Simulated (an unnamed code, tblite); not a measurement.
Isomers of In2O4H2 (singlet), found by a short tight-binding search and relaxed with B3LYP-D4/def2-SVP in the unnamed code.

In the def2 sets In takes a core potential; there is no spin–orbit coupling. The xTB rows come from tblite. LC-ωPBE has ω = 0.4 bohr⁻¹. Correlated methods freeze 12 core orbitals; core or outer-core shells of In are correlated, in sets that lack core-valence functions.

A: At CCSD(T)/def2-SVP T1 of the charge 0 singlet is large (up to 0.021), so the single-reference result is doubtful. B: It holds 2 O–O bonds. C: It holds 2 O–O bonds.

Other spin states weren't relaxed.

A:

```xyz
8

In   -1.316    0.067    0.687
In    1.196   -0.520   -0.710
O     0.291    1.162    0.036
O    -3.013    0.478    1.643
O    -0.412   -1.604   -0.063
O     2.904   -0.916   -1.651
H     3.408   -0.096   -1.771
H    -3.059    1.429    1.829
```

B:

```xyz
8

In   -0.487   -0.038   -0.983
In    0.891    0.075    2.058
O     1.153    1.162   -0.232
O     2.077    0.053   -0.417
O     1.221   -1.100   -0.179
O    -1.250   -0.017    0.954
H    -1.424   -0.100   -2.404
H    -2.182   -0.037    1.203
```

C:

```xyz
8

In    0.634   -0.044   -1.896
In   -0.087   -0.723    1.862
O    -0.225    1.076    0.150
O     1.235    1.103    0.436
O     0.014   -1.613   -0.288
O    -1.424   -1.403   -0.528
H    -1.519   -0.439   -0.368
H     1.372    2.043    0.633
```

Problem. Estimate their order by electronic energy at ωB97M-V/def2-TZVP, counted from the lowest.

Solution. A (0.0) < B (83.2) < C (89.2), in kcal/mol.

Problem. Do the other levels pick the same lowest one?

Solution. Not GFN1-xTB, GFN2-xTB. Energies above each level's lowest (kcal/mol):

```tsv
level	A	B	C
GFN1-xTB	23.9	32.5	0.0
GFN2-xTB	29.0	39.2	0.0
HF/def2-SVP	0.0	76.0	75.9
PBE-D4/def2-TZVP	0.0	80.5	83.0
r2SCAN-D4/def2-TZVP	0.0	84.8	92.6
PBE0-D4/def2-TZVP	0.0	83.9	88.3
LC-ωPBE/def2-TZVP	0.0	92.4	106.1
ωB97M-V/def2-TZVP	0.0	83.2	89.2
MP2/def2-SVP	0.0	94.4	103.6
CCSD/def2-SVP	0.0	76.8	80.4
CCSD(T)/def2-SVP	0.0	77.0	81.6
```
Point groups (tolerance 0.1 Å): A C2v, B Cs, C Cs. Lower isomers may exist.

Run times (inputs of 8 atoms), wall time on Intel Xeon at 2.5 GHz: LC-wPBE/def2-TZVP single point in the unnamed code (3 runs), 9 to 9.5 s each on 4 threads; PBE0-D4/def2-TZVP single point in the unnamed code (3 runs), 12 to 13 s each on 4 threads; CCSD(T)/def2-SVP single point in the unnamed code (3 runs), 31 to 35 s each on 4 threads. The hosts were shared, so the times are rough. The unnamed code was a development build.
